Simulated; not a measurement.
# Molecular dynamics of ClFGeH₄

The input (input.yaml):

```yaml
crystal:
  periodic: [false, false, false]
  atoms:
    - { symbol: Ge, position_ang: [-0.683387, -0.016976, -0.088473] }
    - { symbol: F, position_ang: [0.991582, -0.985963, 0.665344] }
    - { symbol: H, position_ang: [-0.9844, 0.286664, -1.557457] }
    - { symbol: H, position_ang: [-1.092252, 1.018227, 0.952452] }
    - { symbol: H, position_ang: [-1.314446, -1.385027, 0.231981] }
    - { symbol: H, position_ang: [1.577284, -0.172904, 0.311172] }
    - { symbol: Cl, position_ang: [1.50562, 1.255978, -0.514919] }
basis:
  gaussian: { orbitals: def2-SVP }
hamiltonian:
  xc: r2scan
  dispersion: d4
md:
  timestep: 0.5
  n_steps: 200
  ensemble: nve
  temperature: 300.0
  initial_velocities: maxwell_boltzmann
  seed: 10911
```

Launched with:

```bash
$ dft run input.yaml --threads 2 --pin off --max-ram 3072MiB --backend cpu --events-out ev --progress --plain --runs-dir out
```

It starts at the highest image of a converged band, a first-order saddle point between two minima.

Output, in part (step lines, the closing report, with atoms numbered from 0):

```
md step     0: t =     0.00 fs  T =   300.0 K  F+E_penalty+E_count = -71807.52095674 eV  E_kin = 0.193890 eV  conserved = -71807.32706674 eV  (26 SCF iters)
md step     1: t =     0.50 fs  T =   297.2 K  F+E_penalty+E_count = -71807.51913954 eV  E_kin = 0.192083 eV  conserved = -71807.32705692 eV  (30 SCF iters)
md step     2: t =     1.00 fs  T =   289.3 K  F+E_penalty+E_count = -71807.51397525 eV  E_kin = 0.186959 eV  conserved = -71807.32701644 eV  (29 SCF iters)
md step     3: t =     1.50 fs  T =   277.2 K  F+E_penalty+E_count = -71807.50612874 eV  E_kin = 0.179178 eV  conserved = -71807.32695030 eV  (29 SCF iters)
md step     4: t =     2.00 fs  T =   262.7 K  F+E_penalty+E_count = -71807.49666385 eV  E_kin = 0.169794 eV  conserved = -71807.32686939 eV  (29 SCF iters)
md step     5: t =     2.50 fs  T =   247.7 K  F+E_penalty+E_count = -71807.48687170 eV  E_kin = 0.160084 eV  conserved = -71807.32678818 eV  (29 SCF iters)
md step     6: t =     3.00 fs  T =   234.1 K  F+E_penalty+E_count = -71807.47803975 eV  E_kin = 0.151317 eV  conserved = -71807.32672267 eV  (29 SCF iters)
md step     7: t =     3.50 fs  T =   223.6 K  F+E_penalty+E_count = -71807.47120450 eV  E_kin = 0.144519 eV  conserved = -71807.32668588 eV  (30 SCF iters)
[... lines left out ...]
Total energy: -71808.23768363 eV, -2638.9040615016 hartree
Atom 0 at    -0.721889     0.230274    -0.286088 Å, force    -0.062219    -0.014748     1.095995 eV/Å
Atom 1 at     1.745517    -1.868582     1.567395 Å, force     0.069044     0.603240    -0.360513 eV/Å
Atom 2 at    -1.625332     1.393163     0.085698 Å, force    -0.389356     0.118125    -0.288647 eV/Å
Atom 3 at    -0.507135    -0.520634     1.054191 Å, force     0.023962    -0.149000    -0.448461 eV/Å
Atom 4 at    -1.168526    -0.649930    -1.452535 Å, force     0.144374     0.097888    -0.048928 eV/Å
Atom 5 at     1.938168    -1.056845     1.140657 Å, force    -0.103590    -0.462400     0.260983 eV/Å
Atom 6 at     1.167630     1.238952    -0.618775 Å, force     0.317785    -0.193107    -0.210430 eV/Å
Dipole moment:    -0.334416     0.111459    -0.180126 e Å
```

The steps, from the saved trajectory:

| time (fs) | T (K) | potential energy less start (eV) | conserved less start (meV/atom) |
| --- | --- | --- | --- |
| 0 | 300 | 0.000 | 0.00 |
| 3 | 234 | 0.043 | 0.05 |
| 6 | 220 | 0.052 | 0.02 |
| 9 | 172 | 0.083 | 0.03 |
| 12 | 101 | 0.129 | 0.06 |
| 15 | 143 | 0.102 | 0.02 |
| 18 | 131 | 0.109 | 0.05 |
| 21 | 174 | 0.081 | 0.04 |
| 24 | 242 | 0.037 | 0.02 |
| 27 | 260 | 0.026 | 0.06 |
| 30 | 388 | -0.057 | 0.02 |
| 33 | 470 | -0.110 | 0.04 |
| 36 | 575 | -0.177 | 0.04 |
| 39 | 731 | -0.279 | 0.01 |
| 42 | 822 | -0.337 | 0.05 |
| 45 | 990 | -0.446 | 0.03 |
| 48 | 1150 | -0.549 | 0.02 |
| 51 | 1287 | -0.637 | 0.04 |
| 54 | 1460 | -0.749 | 0.00 |
| 57 | 1504 | -0.778 | 0.04 |
| 60 | 1557 | -0.812 | 0.01 |
| 63 | 1564 | -0.817 | 0.00 |
| 66 | 1493 | -0.771 | 0.06 |
| 69 | 1516 | -0.786 | 0.00 |
| 72 | 1479 | -0.762 | 0.03 |
| 75 | 1456 | -0.747 | 0.03 |
| 78 | 1408 | -0.716 | 0.01 |
| 81 | 1292 | -0.641 | 0.04 |
| 84 | 1277 | -0.631 | 0.01 |
| 87 | 1240 | -0.607 | 0.04 |
| 90 | 1257 | -0.618 | 0.04 |
| 93 | 1351 | -0.679 | 0.00 |
| 96 | 1358 | -0.683 | 0.04 |
| 99 | 1395 | -0.707 | 0.02 |

The run went to its last step. The conserved energy stayed within 0.06 meV per atom of its start (net change 0.011 meV per atom), so the integration is sound. The kinetic energy rose, since the run started high on the potential surface and went downhill. It ends in pieces (ClGeH3 + FH), so much of that is their flight and rotation, not heat. A run of 0.1 ps of so small a system gives no equilibrium averages. The orbitals stay closed-shell, which can raise the energy where a bond breaks towards radicals; this wasn't checked here.

Between its relaxed ends the band would form Ge1–Cl7, F2–H6 and break Ge1–F2, H6–Cl7. These pairs go: Ge1–Cl7 2.57 → 2.17 Å, F2–H6 1.06 → 0.94 Å, Ge1–F2 2.08 → 3.73 Å, H6–Cl7 1.65 → 2.99 Å. In the last frame they stand as after the step (other bonds may differ from the relaxed reactants and products). It ends as ClGeH3 + FH. Pairs count as bonded within 1.25 times the sum of covalent radii (0.12 Å more for H–H).

Last frame:

```xyz
7
Properties=species:S:1:pos:R:3
Ge -0.722 0.230 -0.286
F 1.746 -1.869 1.567
H -1.625 1.393 0.086
H -0.507 -0.521 1.054
H -1.169 -0.650 -1.452
H 1.938 -1.057 1.141
Cl 1.168 1.239 -0.619
```

The run took 3.5 min on 2 threads of Intel(R) Xeon(R) 6975P-C (Granite Rapids) (shared host), peak memory 0.17 GiB.
